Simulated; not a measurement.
Reactions of `[SiH3]CBS`.

Isolated molecules relaxed with PBE0-D4/def2-TZVP; ΔE leaves out vibrations. CBS: MP2 limit from def2 TZ/QZ plus the TZ coupled-cluster correction, frozen cores. This one scheme is used for every species. For Ge, Se outer-core shells are correlated without core-valence functions, which leaves a few kJ/mol of doubt a bond. Scalar relativity is left out up to krypton. One conformer a species, not always the lowest.

Order these by ΔE at CCSD(T)/CBS, lowest first. (An estimate is asked.)
A. `[SiH3]CBS` + `OC(F)F` → `FC(F)O[SiH3]` + `CBS`
B. `[SiH3]CBS` + `[GeH3][SeH]` → `[SiH3][Se][GeH3]` + `CBS`
C. `[SiH3]CBS` + `[AlH2][SH]` → `[AlH2][S]BS` + `C[SiH3]`
D. `[SiH3]CBS` + `CO[SiH](N)O` → `CO[SiH](N)O[SiH3]` + `CBS`
E. `[SiH3]CBS` + `C#C[SiH3]` → `C#C[SiH2]C[SiH3]` + `BS`
F. `[SiH3]CBS` + `OCO` → `OCOC[SiH3]` + `BS`

D (-97.1 kJ/mol), A (-70.9 kJ/mol), B (-59.5 kJ/mol), C (-42.2 kJ/mol), E (+8.3 kJ/mol), F (+122.4 kJ/mol).

Largest T1 diagnostic: 0.015, for `BS`.

Wall-clock times of runs on species here: PBE0-D4/def2-TZVP vibrational analysis (12 runs), 8 s to 3.5 min each. They ran on 2 to 4 threads of various AMD EPYC, Arm Neoverse and Intel Xeon processors (where recorded). Some shared hosts; development build.
